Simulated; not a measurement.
Values are calculated unless marked as measured or tabulated.
The terbium ion Tb3+, configuration [Xe] 4f8.

Level of theory: scalar-relativistic Kohn-Sham, PBEsol, spin-polarised, spherical densities, finite nucleus; open shells are filled with parallel spins first (spin-orbit coupling, left out, can overturn this in heavy ions); Fermi nuclear charge, rms radius 5.06 fm (a radial shooting solver on a logarithmic mesh with Libxc functionals).

Energy parts (Ry):
part                       energy
total                 -23405.5405
kinetic                25185.8303
electron-nucleus      -57061.9405
Hartree                 8973.0043
exchange-correlation    -502.4346

Orbitals (lengths in bohr, moments of r in powers of bohr):
orbital,occ.,eigenvalue (Ry),<1/r>,<r>
1s up,1,-3811.764,73.06,0.02151
1s down,1,-3811.764,73.06,0.02151
2s up,1,-633.8655,16.96,0.09153
2s down,1,-633.8606,16.96,0.09153
2p up,3,-563.6360,15.80,0.08090
2p down,3,-563.6325,15.80,0.08090
3s up,1,-142.5103,6.231,0.2396
3s down,1,-142.3329,6.237,0.2394
3p up,3,-120.8469,5.850,0.2383
3p down,3,-120.6704,5.856,0.2381
3d up,5,-92.56550,5.551,0.2167
3d down,5,-92.42961,5.556,0.2165
4s up,1,-30.25855,2.631,0.5411
4s down,1,-29.86609,2.630,0.5412
4p up,3,-23.11459,2.416,0.5729
4p down,3,-22.72615,2.415,0.5731
4d up,5,-13.30346,2.132,0.6215
4d down,5,-12.92059,2.128,0.6226
4f up,7,-2.64947,1.588,0.8170
4f down,1,-2.30768,1.552,0.8500
5s up,1,-5.70357,1.028,1.291
5s down,1,-5.51000,1.011,1.309
5p up,3,-3.93824,0.8760,1.491
5p down,3,-3.79560,0.8572,1.518
5d up,0,-1.84528,0.6070,2.105
5d down,0,-1.78150,0.5881,2.162
6s up,0,-1.67528,0.4198,3.049
6s down,0,-1.64459,0.4143,3.091

The highest occupied level is 4f down at -31.398 eV. Spin moment in Bohr magnetons: 6. The electron density at the nucleus is 7.193e+05 e/bohr^3 (large components only). Summed over all electrons, <r^2> = 34.63 bohr^2, which gives a Langevin (diamagnetic) susceptibility term of -27.4 x 10^-6 cm^3/mol.

Time and hardware: the run behind this took 0.36 s of wall time on one thread (processor not recorded).
